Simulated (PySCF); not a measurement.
An unknown shows these calculated signals:

$^{1}$H NMR (500 MHz, computed): δ 7.86 (m, 1H), 7.26 (m, 1H), 6.78 (m, 1H), 5.58 (s, 2H), 5.33 (s, 3H).

$^{13}$C{$^{1}$H} NMR (computed): δ 157.2 (C), 153.7 (CH), 128.7 (CH), 116.4 (CH).

One computed conformer, one averaged value for each set of equivalent atoms, isolated molecule, relativity neglected. Shielding tensors at PBE0/pcSseg-1 (GIAO); geometry: GFN2-xTB; PySCF 2.14.0 with density-fitted response routines.

Chemical shifts δ = σref − σ; $^{1}$H (σref 31.72), $^{13}$C (σref 186.93) vs TMS, all at this level.

Q: Which of these does the molecule contain: a Si–H bond, a heteroaromatic ring, an ester, a CF3 group, a nitrile?

A: 
- A Si–H bond: yes (δH 5.33 (s)).
- A heteroaromatic ring: yes.
- An ester: no.
- A CF3 group: no.
- A nitrile: no.

The data belong to `[SiH3]O[SiH2]c1ccco1`, C4H8O2Si2; they needn't prove each group on their own.

Carbon signals by region: 4 in the sp2 and nitrile region (100–160 ppm).

Shifts are as computed. Against solution values, carbons near 30 ppm lie about +3 ppm off and those near 130 ppm about +5 ppm. Of 1211 compounds with measured shifts, 218 miss one by over three times the rms of a fit or turn the order of signals round; such compounds aren't used in these exercises. Multiplicities follow the n + 1 count of equivalent neighbours, as no J values were calculated; m marks all less simple cases, F and P coupling included.

The PBE0/pcSseg-1 NMR shielding run behind this (16 atoms in its input) took 80 s on one thread of Intel Xeon at 2.5 GHz, with a peak memory of 0.9 GiB. The host was shared with other jobs, which can slow a run.
